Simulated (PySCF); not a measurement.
BCl3H3N, neutral, multiplicity 1. Atoms are numbered in the order given.

```xyz
8

B      0.0000     0.0000    -0.0985
Cl    -1.5313    -0.8841     0.3670
Cl     0.0000     1.7682     0.3670
Cl     1.5313    -0.8841     0.3670
N      0.0000     0.0000    -1.7179
H      0.8329     0.4809    -2.0673
H     -0.8329     0.4809    -2.0673
H      0.0000    -0.9617    -2.0673
```
Charge 0, spin multiplicity 1.

The structure is a stationary point at PBE0-D3(BJ)/def2-SVP. The structure was generated by enumeration; whether it is a known compound was not checked.

Level of theory: PBE0/pcSseg-1 run with PySCF.

GIAO shieldings, no solvent; atoms alike by connectivity are averaged. δ = σ(ref) − σ: ¹¹B against BF3 (σ = 88.8 ppm); ³⁵Cl against HCl (σ = 945.9 ppm); ¹⁵N against NH3 (σ = 267.4 ppm); ¹H against TMS (σ = 31.56 ppm), references at their B3LYP-D3(BJ)/def2-TZVP geometries, non-relativistic (without spin–orbit terms, shifts of atoms bonded to Cl or Br come out too high).

| atoms | nucleus | count | δ (ppm) |
|---|---|---|---|
| B1 | ¹¹B | 1 | -7.3 |
| Cl2, Cl3, Cl4 | ³⁵Cl | 3 | … |
| N5 | ¹⁵N | 1 | 88.2 |
| H6, H7, H8 | ¹H | 3 | … |

### Question
Fill in the missing entries. (The exact figures need the calculation; the answer reports its results.)

### Answer

- Cl2, Cl3, Cl4, δ (ppm): 107.3
- H6, H7, H8, δ (ppm): 3.38
